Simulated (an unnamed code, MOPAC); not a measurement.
(HSiO1.5)6 cage, 3-membered prism, neutral singlet in the gas phase. 

Z-matrix (Å, degrees):
```
Si
O 1 1.6658
Si 2 1.6658 1 138.06
O 1 1.6754 2 109.61 3 -58.65
Si 4 1.6754 1 129.00 2 90.99
O 5 1.6658 4 109.61 1 -91.00
Si 6 1.6658 5 138.06 4 58.65
O 3 1.6754 2 109.61 1 58.65
O 1 1.6754 2 109.61 3 58.65
Si 9 1.6754 1 129.00 2 -90.99
O 10 1.6658 9 109.61 1 91.00
Si 11 1.6658 10 138.06 9 -58.65
O 12 1.6754 11 109.61 10 58.65
O 10 1.6754 11 109.61 12 58.63
O 12 1.6754 11 109.61 10 -58.64
H 10 1.4792 11 108.82 12 179.99
H 12 1.4792 11 108.82 10 -179.99
H 5 1.4792 6 108.82 7 -179.99
H 7 1.4792 6 108.82 5 179.99
H 1 1.4792 2 108.82 3 -180.00
H 3 1.4792 2 108.82 1 -180.00
```
Charge 0, spin multiplicity 1.

All levels are single points at this geometry (PBE-D3(BJ)/def2-SVP); Pople sets use spherical d functions. Orbital energies aren't observables, and empty levels follow the basis.

PBE0-D3(BJ)/def2-SVP in the unnamed code gives HOMO (eV) = -9.47.

Problem. Estimate the HOMO (eV) from each of these levels: PBE-D3(BJ)/def2-SVP in the unnamed code; AM1 in MOPAC; PM3 in MOPAC; PM6 in MOPAC; PM7 in MOPAC.

Solution. 
```tsv
level	HOMO (eV)
PBE-D3(BJ)/def2-SVP in the unnamed code	-7.72
AM1 in MOPAC	-11.11
PM3 in MOPAC	-8.06
PM6 in MOPAC	-11.67
PM7 in MOPAC	-11.62
```
